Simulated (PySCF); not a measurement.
Al2(mu-Cl)2(Me)4 (C4H12Al2Cl2), SMILES [CH3][Al]([CH3])[Cl].[CH3][Al]([CH3])[Cl] (of the two monomers; the molecule is their bridged dimer), neutral, multiplicity 1.

Geometry: PBE0-D3(BJ)/def2-SVP. The isomer is the one that the SMILES or the coordinates give; other isomers of the formula were not compared.

Method: PBE/def2-SVP (PySCF).

Symmetry labels are those of the subgroup C2v that the program uses (full group C2v).

Q: List the valence orbital energies around the gap with their symmetry. (Estimate from the structure and the level; the computed values follow.)

A: 
```tsv
orbital	symmetry	energy (eV)
HOMO−7	A2	-8.99
HOMO−6	B2	-8.47
HOMO−5	A1	-8.47
HOMO−4	B2	-8.04
HOMO−3	A1	-7.89
HOMO−2	B1	-7.35
HOMO−1	B1	-6.62
HOMO	A1	-6.34
LUMO	B2	-0.36
LUMO+1	A1	-0.03
LUMO+2	B1	0.48
LUMO+3	B1	0.91
```
